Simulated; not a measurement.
PBE against PBE0 for Ga2H4O2 (SMILES [OH][GaH][O][GaH2]), multiplicity 1. Each level is taken at its own relaxed geometries (where no basis is named, def2-TZVP; DFT functionals carry a dispersion term only where D3 is named).

The structure compared is the lowest at PBE0 among those that both levels reach and that pass the checks made (modes over 15 cm⁻¹, clear bonding, no singlet with degenerate open orbitals and, where defined, T1 under 0.022 for singlets or 0.03 for open shells and <S²> within 0.1 of the pure value). Its geometry at PBE0:

```xyz
8

O     -2.6539    -0.0953     0.6938
Ga    -1.0779    -0.7096     0.1354
O      0.1935     0.5312     0.0653
Ga     1.9131     0.5352    -0.3985
H     -2.6271     0.8441     0.8923
H     -0.9048    -2.2023    -0.2376
H      2.5350    -0.8232    -0.8718
H      2.6221     1.9199    -0.2789
```
Charge 0, spin multiplicity 1.

```csv
quantity,PBE,PBE0,PBE − PBE0
"[OH][GaH][O][GaH2] (Cs) above [OH][GaH][O][GaH2] (Cs) [another conformation, H–O–Ga–O torsions 180° against 0°] (kcal/mol)",1.5,1.5,0.0
"[OH][GaH][O][GaH2] (Cs) above [OH][GaH][O][GaH2] (Cs) [another conformation, Ga–O–Ga–O torsions 0° against 180°] (kcal/mol)",0.1,0.2,0.0
"[OH][GaH][O][GaH2] (C1) above [OH][GaH][O][GaH2] (Cs) [another conformation, Ga–O–Ga–O torsions 20° against 180°] (kcal/mol)",0.5,0.3,+0.2
mean Ga–H bond (Å),1.567,1.559,+0.009
mean O–Ga bond (Å),1.804,1.780,+0.024
mean O–H bond (Å),0.973,0.961,+0.012
highest mode (cm⁻¹),3717,3891,-174
harmonic zero-point energy (kcal/mol),22.81,23.69,-0.88
```

Energy differences are electronic, without zero-point terms. The ab initio and DFT runs are restricted. Only some starts were tried; other isomers or loose complexes may lie lower. Modes are matched by rank, not by symmetry. 

PBE0 is itself an approximate functional, so these are differences between two approximations. Differences are taken before rounding.
Bonds are judged by distance (1.2 times the sum of covalent radii, 1.32 for bridging hydrogen, 1.5 where pieces are held stiffly; atoms across a flat four-ring of two O, N, S or halogen bridges, and doubly bridged s-block atoms, are not joined).
